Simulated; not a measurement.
The same group exchange along the group B, Al, Ga, In.

Isolated molecules relaxed with PBE0-D4/def2-TZVP; ΔE leaves out vibrations. CCSD(T)/CBS is the MP2 limit (def2-TZVPP, def2-QZVPP) plus CCSD(T) − MP2 in def2-TZVPP, frozen cores. This one scheme is used for every species. Elements past krypton have def2 core potentials. For Ga, In, Se outer-core shells are correlated without core-valence functions, which leaves a few kJ/mol of doubt a bond. Scalar relativity is left out up to krypton. One conformer a species, not always the lowest.

| reaction | CCSD(T)/CBS(def2) (kJ/mol) |
| --- | --- |
| `B[SeH]` + `C[SiH]1CO1` → `C[Si]1([SeH])CO1` + BH₃ | ? |
| `[AlH2][SeH]` + `C[SiH]1CO1` → `C[Si]1([SeH])CO1` + `[AlH3]` | 58 |
| `[GaH2][SeH]` + `C[SiH]1CO1` → `C[Si]1([SeH])CO1` + `[GaH3]` | 48 |
| `[SeH][InH2]` + `C[SiH]1CO1` → `C[Si]1([SeH])CO1` + `[InH3]` | 54 |

Question: Fill in the missing values. (An estimate is asked.)

Answer: The calculation gave: `B[SeH]` + `C[SiH]1CO1` → `C[Si]1([SeH])CO1` + BH₃: +24.7 kJ/mol.

Largest T1 diagnostic: 0.014, for `[InH3]`.

Wall times of runs on species here (4 to 11 atoms): PBE0-D4/def2-TZVPP single point (10 runs), 0.35 to 16 s each on 2 to 4 threads; PBE0-D4/def2-TZVP vibrational analysis (9 runs), 3.5 s to 2.3 min each on 2 threads. They ran on Arm Neoverse V2 or Intel Xeon at 2.5 GHz (where recorded). Some hosts were shared with other jobs. The program was a development build.
